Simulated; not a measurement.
Isomers of C4H18N4NiO2 (triplet), relaxed with PBE-D4/def2-SVP; total energies from the program at RPA@PBE/def2-TZVP.

```
isomer                       description  energy (Eh)
     A  trans-Ni(OH)2(en)2 (C4H18N4NiO2)  -2040.43504
     B    cis-Ni(OH)2(en)2 (C4H18N4NiO2)  -2040.43471
```

Correlated methods freeze 15 core orbitals; core or outer-core shells of Ni are correlated, in sets that lack core-valence functions.

Task: Work out the relative energies (1 Eh = 2625.5 kJ/mol) and the Boltzmann populations at 298 K from electronic energies alone (R = 8.314 J/mol/K).

Result: ΔE: A 0.0, B 0.9 kJ/mol. RT = 2.48 kJ/mol. Factors exp(−ΔE/RT): A 1, B 0.696; sum 1.696. Populations: A 59.0 %, B 41.0 %. Zero-point energy, vibrational entropy and symmetry numbers are left out and can shift these; an error of 4 kJ/mol changes a ratio by a factor of 5.0. Over the other density-functional and correlated levels in def2 sets, the gap between A and B ranges from 3 to 16 kJ/mol.

Of two timed runs behind this (inputs of 29 atoms), the shorter took 6.5 s of wall time and the longer 8 s, on one NVIDIA H100 GPU, with 2 threads of AMD EPYC 7R13. The hosts and some GPUs were shared, and the program was a development build.
